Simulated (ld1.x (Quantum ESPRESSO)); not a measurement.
**indium (In): RRKJ pseudisation with PBE, fully relativistic reference atom.**

```json
{"Element": "indium (In)", "Generator": "ld1.x (Quantum ESPRESSO) 7.5", "Type": "norm-conserving RRKJ (Kleinman–Bylander form)", "Functional": "PBE", "Relativity": "fully relativistic", "Frozen core": "[Kr] 4d10", "Valence charge": "3", "Reference configuration": "5s2 5p1", "Partial waves": "5s (bound): rc 1.80 bohr; 5p (bound): rc 3.10 bohr; 5d channel at -0.1 Ry: rc 3.35 bohr", "Local potential": "all-electron potential smoothed inside 3.25 bohr (lloc = -2)", "Core correction": "Bessel-smoothed model core, default radius (core density twice the valence density)", "rho0": "0.001"}
```

Open shells are filled in proportion to 2j + 1 (rel_dist='average').

All-electron outer shells of the reference configuration (PBE, scalar-relativistic, ld1.x):

```csv
shell,level (eV),outermost node (bohr),outermost maximum (bohr)
4p,-78.13,0.42,0.82
4d,-18.62,0.40,0.94
5s,-8.21,1.02,2.16
5p,-2.52,1.14,2.85
```

Problem. Does the generator finish with these settings?

Solution. No. ld1.x (Quantum ESPRESSO) 7.5 stopped with "compute_chi: n is too large": the Bessel-function wave could not be built (negative determinant in compute_phi), and the routine for χ then failed on it.

Time and hardware: the run behind this lasted 0.14 s of wall time on one thread (processor not recorded).
